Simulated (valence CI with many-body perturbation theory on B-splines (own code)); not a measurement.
Results of a calculation; reference values are marked as such.
# Hyperfine factors and g values of Sg101+

Level of theory: relativistic CI+MBPT: three valence electrons over a frozen Dirac-Fock core [He], a basis of 11 s, 11 p, 9 d, 7 f, 5 g, 2 h, 1 i functions for each j, with the one-electron correlation potential Σ1, the two-electron term Σ2, the three-electron term Σ3, Breit, model QED; selected CI, second order for the rest (own B-spline code, finite nucleus).

No measured spectrum was set against this ion. As an estimate, large intervals hold to a few tenths of a per cent, small ones and those within an open d or f shell to about a per cent.

A/g_I is the dipole constant over the nuclear g factor μ/I (μ in nuclear magnetons, uniformly magnetised nucleus), B/Q the quadrupole constant per barn. Both hold the static response of the core; the bare values leave it out. Large factors of s and p1/2 electrons are usually good to 5 to 10 %; those of open d and f shells near neutrality can be off by tens of per cent, and small factors of p3/2, d and f electrons come from cancelling terms and can be off by a factor of two or in sign, in half-filled shells by more. B is blank for J = 1/2, where it vanishes, and for nearly pure S terms. Energies count from the lowest level.

Levels are named by their leading jj configuration (3d3/2^4 stands for four electrons in 3d with j = 3/2), which in mixed levels can hold well under half, so a name can repeat and another be missing. Letters in brackets count levels of one name in rising energy.

| Level | E (eV) | g | A/g_I (MHz) | A/g_I bare | B/Q (MHz/b) | B/Q bare |
| --- | --- | --- | --- | --- | --- | --- |
| (2s^2 2p1/2) J=1/2 | 0 | 0.544 | 6.74e+07 | 6.73e+07 |  |  |
| (2s 2p1/2^2) J=1/2 | 508 | 1.904 | 1.74e+08 | 1.72e+08 |  |  |
| (2s^2 2p3/2) J=3/2 | 8442 | 1.256 | 2830000 | 2880000 | 6130000 | 6140000 |
| (2s 2p1/2 2p3/2) J=3/2 [a] | 8787 | 1.568 | 3.67e+07 | 3.64e+07 | 4760000 | 4760000 |
| (2s 2p1/2 2p3/2) J=5/2 | 8826 | 1.242 | 5.01e+07 | 4.98e+07 | 5780000 | 5790000 |
| (2s 2p1/2 2p3/2) J=3/2 [b] | 8963 | 0.932 | 397000 | 641000 | 2830000 | 2830000 |
| (2s 2p1/2 2p3/2) J=1/2 | 8967 | 1.274 | -7.61e+07 | -7.54e+07 |  |  |
| (2p1/2^2 2p3/2) J=3/2 | 9475 | 1.259 | 2670000 | 2800000 | 6020000 | 6020000 |
| (2s 2p3/2^2) J=5/2 | 17256 | 1.378 | 3.74e+07 | 3.71e+07 | 327000 | 327000 |
| (2s 2p3/2^2) J=1/2 | 17443 | 1.873 | 1.76e+08 | 1.74e+08 |  |  |
| (2s 2p3/2^2) J=3/2 | 17445 | 1.130 | -3.18e+07 | -3.13e+07 | -268000 | -268000 |
| (2p1/2 2p3/2^2) J=3/2 | 17825 | 1.398 | -1.03e+07 | -1.01e+07 | 132000 | 132000 |
| (2p1/2 2p3/2^2) J=5/2 | 17839 | 1.113 | 1.57e+07 | 1.58e+07 | -11600 | -11700 |
| (2p1/2 2p3/2^2) J=1/2 | 17946 | 0.543 | 6.79e+07 | 6.77e+07 |  |  |
| (2p3/2^3) J=3/2 | 26362 | 1.252 | 2710000 | 2840000 | -6190000 | -6190000 |
| (2s^2 3s) J=1/2 | 26383 | 1.952 | 5.16e+07 | 5.13e+07 |  |  |
| (2s^2 3p1/2) J=1/2 | 26537 | 0.624 | 2.10e+07 | 2.10e+07 |  |  |
| (2s 2p1/2 3s) J=1/2 [a] | 26708 | 2.341 | 1.06e+08 | 1.05e+08 |  |  |
| (2s 2p1/2 3s) J=3/2 | 26740 | 1.463 | 9.82e+07 | 9.74e+07 | -214000 | -214000 |
| (2s 2p1/2 3s) J=1/2 [b] | 26809 | 0.576 | 9.00e+07 | 8.96e+07 |  |  |
| (2s 2p1/2 3p1/2) J=1/2 [a] | 26833 | 0.201 | -3190000 | -2810000 |  |  |
| (2s 2p1/2 3p1/2) J=3/2 | 26863 | 1.017 | 8.82e+07 | 8.75e+07 | -204000 | -204000 |
| (2s 2p1/2 3p1/2) J=1/2 [b] | 26969 | 1.835 | 1.79e+08 | 1.77e+08 |  |  |
| (2p1/2^2 3s) J=1/2 | 27296 | 1.954 | 5.09e+07 | 5.05e+07 |  |  |
| (2p1/2^2 3p1/2) J=1/2 | 27406 | 0.615 | 2.13e+07 | 2.13e+07 |  |  |
| (2s^2 3p3/2) J=3/2 | 29033 | 1.299 | 895000 | 918000 | 2050000 | 2050000 |
| (2s^2 3d3/2) J=3/2 | 29117 | 0.765 | 569000 | 570000 | 404000 | 405000 |
| (2s 2p1/2 3p3/2) J=3/2 [a] | 29356 | 1.378 | 7630000 | 7570000 | 2020000 | 2020000 |
| (2s 2p1/2 3p3/2) J=5/2 | 29391 | 1.267 | 4.92e+07 | 4.88e+07 | 1820000 | 1820000 |
| (2s 2p1/2 3p3/2) J=3/2 [b] | 29402 | 1.197 | 2.64e+07 | 2.62e+07 | 592000 | 593000 |
| (2s 2p1/2 3p3/2) J=1/2 | 29407 | 1.352 | -7.97e+07 | -7.90e+07 |  |  |
| (2s 2p1/2 3d3/2) J=3/2 [a] | 29427 | 0.585 | -1.20e+07 | -1.18e+07 | 384000 | 386000 |
| (2s 2p1/2 3d3/2) J=5/2 | 29462 | 0.949 | 4.90e+07 | 4.87e+07 | 198000 | 199000 |
| (2s 2p1/2 3d3/2) J=3/2 [b] | 29483 | 1.070 | 4.52e+07 | 4.48e+07 | 249000 | 250000 |
| (2s 2p1/2 3d3/2) J=1/2 | 29489 | 0.461 | -8.03e+07 | -7.97e+07 |  |  |
| (2s^2 3d5/2) J=5/2 | 29665 | 1.168 | 270000 | 269000 | 399000 | 401000 |
| (2p1/2^2 3p3/2) J=3/2 | 29921 | 1.293 | -478000 | -434000 | 1970000 | 1970000 |
| (2s 2p1/2 3d5/2) J=5/2 [a] | 29979 | 1.279 | 9880000 | 9750000 | 387000 | 389000 |
| (2p1/2^2 3d3/2) J=3/2 | 29989 | 0.764 | 496000 | 495000 | 382000 | 384000 |
| (2s 2p1/2 3d5/2) J=7/2 | 30014 | 1.183 | 3.50e+07 | 3.47e+07 | 170000 | 171000 |

Run time: the calculation behind this took 2.3 min of wall time on one thread of Intel Xeon Platinum 8375C (Ice Lake). The host was shared with other jobs.
